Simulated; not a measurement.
The numbers below are computed, except where a source is named.
All-electron atom: Cu4+ in [Ar] 3d6 4p1 (not the ground configuration).

Code: a radial shooting solver on a logarithmic mesh with Libxc functionals. Model: non-relativistic Kohn-Sham, PBE, spin-polarised, spherical densities, point nucleus; open shells are filled with parallel spins first.

Energy parts (eV):
part                       energy
total                  -44475.611
kinetic                 44447.638
electron-nucleus      -104449.182
Hartree                 17278.848
exchange-correlation    -1752.914

Orbitals (lengths in bohr, moments of r in powers of bohr; r(max) is where P^2 peaks; r(90%) holds 90 % of the orbital's charge):
orbital,occ.,eigenvalue (eV),r(90%),<r^2>,r(max),<1/r>
1s up,1,-8829.947,0.0942,0.003752,0.03489,28.51
1s down,1,-8829.871,0.0942,0.003751,0.03489,28.51
2s up,1,-1127.506,0.369,0.06723,0.1999,6.187
2s down,1,-1124.335,0.368,0.06699,0.1997,6.199
2p up,3,-998.6485,0.340,0.05303,0.1597,6.149
2p down,3,-996.2656,0.339,0.05279,0.1595,6.159
3s up,1,-193.6091,1.04,0.5635,0.6146,2.022
3s down,1,-187.8224,1.05,0.5685,0.6160,2.010
3p up,3,-153.0253,1.09,0.6019,0.6122,1.911
3p down,3,-147.2679,1.10,0.6098,0.6142,1.897
3d up,5,-84.2465,1.25,0.7170,0.5631,1.659
3d down,1,-78.4348,1.28,0.7455,0.5690,1.638
4p up,1,-42.6281,2.98,4.756,1.851,0.6445
4p down,0,-39.5981,3.00,4.813,1.862,0.6408

The highest occupied level is 4p up at -42.628 eV. The density falls to 0.001 e/bohr^3 at r = 3.22 bohr. Spin moment in Bohr magnetons: 5. Summed over all electrons, <r^2> = 14.31 bohr^2, which gives a Langevin (diamagnetic) susceptibility term of -11.3 x 10^-6 cm^3/mol. The spin density at the nucleus is -1.204 e/bohr^3 (1s -0.133, 2s -2.715, 3s 1.644), a Fermi contact field of -63.1 T. The electron density at the nucleus is 1.665e+04 e/bohr^3. Virial ratio -V/T = 2.00063.

Time and hardware: the calculation behind this took 0.18 s of wall time on one thread (processor not recorded).
